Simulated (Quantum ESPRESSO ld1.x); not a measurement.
All-electron atom: the cadmium ion Cd2+ in [Kr] 4d10. All-electron calculation, scalar-relativistic Kohn-Sham, LDA (Slater exchange, Perdew-Wang correlation), spin-polarised, spherical densities, point nucleus, Perdew-Zunger self-interaction correction. Program: ld1.x of Quantum ESPRESSO 7.5.

Radial electron density D(r) = 4 pi r^2 rho(r):

```
   r/bohr * D(r) (the largest magnitude, 78.3, reaches the edge; | marks zero)
 0.003006 |     *
 0.003914 |        *
 0.005097 |            *
  0.00669 |                  *
 0.008711 |                         *
  0.01134 |                                *
  0.01477 |                                      *
  0.01923 |                                          *
  0.02504 |                                          *
  0.03261 |                                      *
  0.04246 |                                    *
  0.05529 |                                        *
  0.07199 |                                                 *
  0.09374 |                                                      *
   0.1221 |                                                *
   0.1602 |                                      *
   0.2086 |                                      *
   0.2717 |                                           *
   0.3537 |                                     *
   0.4606 |                    *
   0.5998 |            *
    0.781 |             *
    1.017 |            *
    1.324 |       *
    1.724 |  *
    2.245 |*
    2.924 *
    3.807 *
```

D(r) has 4 maxima, at r = 0.0213, 0.0945, 0.280, 0.846 bohr, and minima at 0.0421, 0.184, 0.619 bohr, inside which lie 2.01, 11.22, 29.02 electrons.

The run behind this took 3.4 s of wall time on one thread (processor not recorded).
